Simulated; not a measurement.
## Which method gave which barrier?

Saddle point of C₂H₈Cl₃Si₂, doublet (SiCl₃ ([Cl][Si]([Cl])[Cl]) + C₂H₈Si (C[SiH2]C) → SiHCl₃ ([Cl][SiH]([Cl])[Cl]) + C₂H₇Si ([CH3][SiH][CH3]); bonds formed: H1–Si5; bonds broken: H1–Si2), PBE0-D4/def2-TZVP structure:

```xyz
15
angstrom
H 0.9560 0.0440 0.8830
Si -0.2492 -1.1185 -0.0699
C 0.1928 -0.8066 -1.8600
C -1.9257 -0.4331 0.3964
Si 1.6138 1.4889 1.3053
Cl 0.0913 2.6383 2.0585
Cl 2.2679 2.3646 -0.4299
Cl 3.1557 1.4757 2.6546
H -0.1284 -2.5633 0.2835
H -0.5342 -1.2794 -2.5276
H 0.2030 0.2650 -2.0734
H 1.1807 -1.2074 -2.0961
H -1.9615 0.6464 0.2300
H -2.7156 -0.8956 -0.2039
H -2.1467 -0.6192 1.4494
```

Basis: def2-TZVPP, with def2-QZVPP for the basis limit; cores frozen in the correlated methods; orbitals are unrestricted. B3LYP uses VWN-RPA correlation. Extrapolation: Hartree–Fock as exp(−7.88 √X), correlation as X^−2.97. Four methods, as single points on the PBE0-D4 structures, gave these electronic barriers from the start structure: 0.206, 0.325, 0.475, 0.714 eV.

Q: The methods were, in alphabetical order, B3LYP-D4, HF, MP2, PBE-D4. Which gave which? (Judge from chemistry; the calculation decides.)

A: Computed: PBE-D4 0.206; B3LYP-D4 0.325; MP2 0.475; HF 0.714 eV. For comparison, CCSD(T) at an estimated basis limit (MP2 extrapolated from triple and quadruple zeta, plus CCSD(T) − MP2 in triple zeta) gives 0.426 eV.

The T1 diagnostic stays at or below 0.012. ⟨S²⟩ of the unrestricted Hartree–Fock references: 0.75 to 0.77 (a pure state has 0.75).

Radical steps of this kind take place in plasma deposition and etching.

Labels in which every atom is bracketed show which atoms are joined, not bond orders.

For scale, one of the runs: CCSD(T)/def2-TZVPP, 384 basis functions, launched by `dft run in.yaml --threads 4 --pin off --events-out ev --progress --plain --max-ram 66560MiB --backend cuda --devices 0, --max-vram 37GiB`. The run took 77 s on 4 CPU threads of an AMD EPYC 7R13 and a share of one NVIDIA H100 (shared host), with 1.6 GiB of host memory at its peak.
